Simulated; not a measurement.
Isolated molecules relaxed with PBE0-D4/def2-TZVP; ΔE leaves out vibrations. CCSD(T)/CBS adds triple-zeta CCSD(T) − MP2 to the extrapolated MP2 energy (def2 sets, frozen cores). This one scheme is used for every species. Each species was taken in one conformer, which may not be the lowest.

Reaction (cleavage of the B–Si bond): `OB[SiH]1C[SiH2]1` + `N[SiH3]` → `OBN[SiH3]` + `C1[SiH2][SiH2]1`

`OB[SiH]1C[SiH2]1`:

```xyz
12

O     2.188    0.899   -0.254
B     1.386    1.076    0.823
Si   -0.273   -0.031    0.930
C    -0.488   -1.440   -0.342
Si   -1.612   -0.039   -0.899
H     2.938    1.499   -0.279
H     1.659    1.914    1.643
H    -0.915   -0.260    2.249
H     0.390   -1.655   -0.947
H    -0.971   -2.349    0.011
H    -3.069   -0.290   -0.794
H    -1.232    0.676   -2.140
```

`N[SiH3]`:

Z-matrix (Å, degrees):
```
Si
N 1 1.720
H 1 1.486 2 107.9
H 1 1.494 2 116.0 3 -120.3
H 1 1.486 2 107.9 3 119.4
H 2 1.007 1 119.6 3 -168.6
H 2 1.007 1 119.6 3 49.2
```

`OBN[SiH3]`:

Z-matrix (Å, degrees):
```
Si
N 1 1.742
H 1 1.487 2 106.6
H 1 1.485 2 111.7 3 -119.1
H 1 1.485 2 111.6 3 119.1
B 2 1.410 1 125.7 3 -179.6
H 2 1.007 1 117.3 3 0.4
O 6 1.369 2 117.2 1 -0.0
H 6 1.201 2 121.4 1 179.9
H 8 0.957 6 113.4 2 180.0
```

`C1[SiH2][SiH2]1`:

Z-matrix (Å, degrees):
```
C
Si 1 1.897
Si 1 1.897 2 72.6
H 1 1.088 2 117.1 3 112.0
H 1 1.088 2 117.1 3 -112.1
H 2 1.482 1 116.2 3 -111.6
H 2 1.482 1 116.2 3 111.6
H 3 1.482 1 116.2 2 111.6
H 3 1.482 1 116.2 2 -111.6
```

```tsv
species	CCSD(T)/def2-TZVPP energy (Eh)
`OB[SiH]1C[SiH2]1`	-720.26817
`N[SiH3]`	-346.74578
`OBN[SiH3]`	-447.36384
`C1[SiH2][SiH2]1`	-619.69830
```

(1) Work out ΔE.

Largest T1 diagnostic among the species: 0.015.

## Answers

(1) ΔE = (-447.36384) + (-619.69830) − (-720.26817) − (-346.74578) = -0.04819 Eh = -126.5 kJ/mol. CCSD(T)/CBS gives -126.0 kJ/mol.

In def2-TZVPP, CCSD(T) changes the Hartree–Fock value by +18.2 kJ/mol (the triples alone add +3.2 kJ/mol) and MP2 changes it by +14.8 kJ/mol. From PBE to PBE0 (25 % exact exchange), in def2-TZVPP and without D4, ΔE moves by −7.4 kJ/mol.

Wall times of runs on species here (7 to 12 atoms): PBE0-D4/def2-TZVPP single point (4 runs), 0.6 to 3 s each; PBE0-D4/def2-TZVP relaxation (4 runs), 4 to 22 s each; CCSD(T)/def2-TZVPP single point (4 runs), 3.6 to 46 s each; PBE0-D4/def2-TZVP vibrational analysis (3 runs), 15 to 93 s each. They ran on 2 to 4 threads of various AMD EPYC, Arm Neoverse and Intel Xeon processors. The hosts were shared with other jobs. The program was a development build.
